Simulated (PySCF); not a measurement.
The complex [Ni(NCS)6]4- (charge -4) contains Ni(II), shell d8. The structure is a PBE0-D3(BJ)/def2-SVP, IEF-PCM water geometry optimised for multiplicity 3; coordination octahedral, point group C1, metal–donor distances 2.06–2.10 Å.

```
19

Ni    0.000    0.000    0.000
N    -0.023    2.086    0.023
C    -0.038    3.260    0.077
S    -0.048    4.897    0.166
N     0.015   -2.085    0.028
C     0.036   -3.259    0.000
S     0.070   -4.900   -0.036
N    -0.015   -0.008    2.083
C    -0.003   -0.068    3.258
S     0.025   -0.176    4.887
N     0.026   -0.003   -2.056
C     0.028    0.039   -3.229
S     0.039    0.105   -4.860
N     2.093   -0.022   -0.014
C     3.267   -0.011   -0.041
S     4.906    0.016   -0.084
N    -2.097    0.015    0.027
C    -3.274    0.001    0.051
S    -4.903   -0.022    0.082
```

Method (PySCF 2.14, density fitting): CASSCF(8,5) with orbitals averaged over the states of highest spin, strongly contracted NEVPT2 on the averaged canonical orbitals; basis x2c-TZVPall on the metal, x2c-SVPall elsewhere; spin-free X2C; IEF-PCM water; spin-orbit coupling by state interaction with the mean-field operator over all roots.

Q: Which term lies lowest, and with what spin?

A: 3A2g-like (S = 1, orbital degeneracy 1), with 6.0 electrons in the lower (t2g-type) set and 2.0 in the upper (eg-type) set, by NEVPT2.

Q: Where do the spin-allowed transitions within the shell lie?

A: By NEVPT2, the lowest six: 3T2g-like at 9868 cm⁻¹ (1013 nm); 3T2g-like at 10124 cm⁻¹ (988 nm); 3T2g-like at 10278 cm⁻¹ (973 nm); 3T1g-like at 16756 cm⁻¹ (597 nm); 3T1g-like at 16950 cm⁻¹ (590 nm); 3T1g-like at 17096 cm⁻¹ (585 nm). The strongest, at 10124 cm⁻¹, has f = 9.9e-08.

Q: Which is the lowest state of another spin?

A: 1Eg-like at 16635 cm⁻¹ by NEVPT2; CASSCF alone puts it at 18762 cm⁻¹ above the same ground state.

Q: Give the fitted ligand-field and repulsion parameters.

A: At CASSCF level (the NEVPT2 levels don't fit a ligand-field model well): orbital energies 0, 52, 114, 7519, 7988 cm⁻¹; 10Dq = 7698 cm⁻¹ (difference of the means of the two sets); B = 1270 cm⁻¹; C = 4701 cm⁻¹; B over its free-ion value at the same level 0.964; rms of the fit 87 cm⁻¹; ζ = 651 cm⁻¹ (free ion 660).

Q: What are the magnetic parameters?

A: The ground multiplet follows a spin Hamiltonian with S = 1, g = 2.224, 2.230, 2.236, D = 1.24 cm⁻¹, E/|D| = 0.32 (spin-orbit part alone); the lowest levels hold 99 % of the spin-free ground state. μeff is 3.22 μB at 300 K and 3.15 μB at 10 K; the spin-only value is 2.83 μB.

NEVPT2 lifts 3T2g-like from 7718 to 9868 cm⁻¹; on the d shell alone it tends to overshoot states that fill the eg-type orbitals. The geometry optimisation stopped short of its thresholds.

The job took 2.6 min on one thread of Arm Neoverse V2 (shared host), with 324 basis functions and a peak of 1.2 GiB, launched as `OMP_NUM_THREADS=1 python lf_run.py task.json out`.
